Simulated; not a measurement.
F2H6N2SSi2 (`N[Si@@H](F)S[Si@@H](N)F`). The species carries charge 0 and has multiplicity 1.

Cartesian coordinates in Å:
```
N -2.576 1.334 1.023
Si -0.950 0.876 1.027
F -0.593 -0.300 2.055
S -0.549 0.133 -0.925
Si 1.238 -0.954 -0.537
N 1.979 -1.177 -2.038
F 2.092 -0.088 0.506
H -2.935 2.015 1.671
H -3.299 0.769 0.612
H -0.132 2.033 1.434
H 1.042 -2.272 0.095
H 2.051 -0.444 -2.723
H 2.632 -1.925 -2.200
```

(1) What are the harmonic wavenumbers in cm⁻¹ at PBE0-D4/def2-TZVP (finite differences of forces, unscaled)? (Estimate.)

(2) Is this a minimum?

(3) Give the ideal-gas thermochemistry at 298.15 K and 1 bar (rigid rotor, harmonic oscillator; point group C2, symmetry number 2).

(4) And at 400, 500, 600, 800 and 1000 K?

(5) Rotational constants (cm⁻¹)?

## Answers

(1) The calculation gave: 40, 60, 82, 167, 178, 255, 258, 273, 304, 325, 330, 342, 346, 519, 530, 709, 714, 823, 831, 838, 868, 895, 910, 941, 961, 1575, 1576, 2277, 2277, 3618, 3618, 3717, 3717.

(2) Yes, all 33 modes are real.

(3) Zero-point energy 208.6 kJ/mol; H(298) − E = 239.7 kJ/mol; entropy 426.2 J/(mol·K), of which translation 172.2, rotation 117.5, vibration 136.6; G(298) − E = 112.7 kJ/mol. Modes under 100 cm⁻¹ are hindered rotations or soft bends, so the harmonic entropy is rough.

(4) 
```csv
T (K),H − E (kJ/mol),S (J/mol/K),G − E (kJ/mol)
400,257.8,478.3,66.5
500,277.7,522.5,16.4
600,299.1,561.5,-37.8
800,345.2,627.7,-156.9
1000,394.5,682.6,-288.1
```

(5) 0.09825, 0.03021, 0.02533.

Wall times of runs on this molecule (13 atoms): PBE0-D4/def2-TZVP relaxation, 29 s; PBE0-D4/def2-TZVP vibrational analysis, 3.3 min. They ran on one NVIDIA H100 GPU, with 2 threads (processor not recorded). Some GPUs were shared, and the program was a development build.
